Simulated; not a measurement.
Reactions of CH2BF3O2Te (`OB(O)[Te]C(F)(F)F`).

Gas-phase electronic energies from the program, PBE0-D4/def2-TZVP geometries. CCSD(T)/CBS adds triple-zeta CCSD(T) − MP2 to the extrapolated MP2 energy (def2 sets, frozen cores). This one scheme is used for every species. Functionals use def2-TZVPP. Elements past krypton have def2 core potentials. For Br, Se, Sn, Te outer-core shells are correlated without core-valence functions, which leaves a few kJ/mol of doubt a bond. Scalar relativity is left out up to krypton. One conformer a species, not always the lowest.

```csv
reaction,MP2/CBS(def2) (kcal/mol),HF/CBS(def2) (kcal/mol),B2PLYP (kcal/mol),PBE-D4 (kcal/mol),CCSD(T)/CBS(def2) (kcal/mol)
`OB(O)[Te]C(F)(F)F` + `CCF` → `OB(O)CF` + `C[Te]C(F)(F)F`,16.4,14.8,15.6,16.4,15.5
`OB(O)[Te]C(F)(F)F` + `CCl` → `OB(O)Cl` + `C[Te]C(F)(F)F`,-19.0,-19.7,-18.4,-16.7,-18.4
`OB(O)[Te]C(F)(F)F` + `CCN` → `NCB(O)O` + `C[Te]C(F)(F)F`,6.4,6.7,6.1,6.5,5.9
`OB(O)[Te]C(F)(F)F` + `CC[TeH]` → `CC[Te]B(O)O` + `FC(F)(F)[TeH]`,1.7,3.1,2.5,2.1,2.0
`OB(O)[Te]C(F)(F)F` + `CC(C)CF` → `CC(C)[Te]B(O)O` + `FCC(F)(F)F`,-7.2,-6.6,-3.9,-2.1,-5.6
`OB(O)[Te]C(F)(F)F` + H–F → `OB(O)F` + `FC(F)(F)[TeH]`,-18.1,-31.3,-23.9,-19.6,-20.4
`OB(O)[Te]C(F)(F)F` + HBr → `FC(F)(F)Br` + `OB(O)[TeH]`,7.8,4.8,7.0,7.0,8.0
`OB(O)[Te]C(F)(F)F` + `C[SiH2]C#N` → `C[SiH2][Te]B(O)O` + `N#CC(F)(F)F`,-2.4,-2.0,0.0,-1.0,-0.7
`OB(O)[Te]C(F)(F)F` + `CC[SeH]` → `CC[Se]B(O)O` + `FC(F)(F)[TeH]`,-1.4,-2.3,-1.5,-1.2,-1.7
`OB(O)[Te]C(F)(F)F` + `[SnH4]` → `F[C](F)(F)[SnH3]` + `OB(O)[TeH]`,-0.7,-2.2,-0.6,0.3,-0.9
```

Largest T1 diagnostic: 0.013, for `F[C](F)(F)[SnH3]`.

Wall times of runs on species here (2 to 16 atoms): PBE0-D4/def2-TZVPP single point (26 runs), 0.15 to 10 s each on 2 to 4 threads, plus one NVIDIA H100 GPU for 5 of the runs; PBE0-D4/def2-TZVP vibrational analysis (21 runs), 1.2 s to 4 min each on 2 to 4 threads, plus one NVIDIA H100 GPU for one of the runs. They ran on various AMD EPYC and Arm Neoverse processors (where recorded). Some hosts and some GPUs were shared, and the program was a development build.
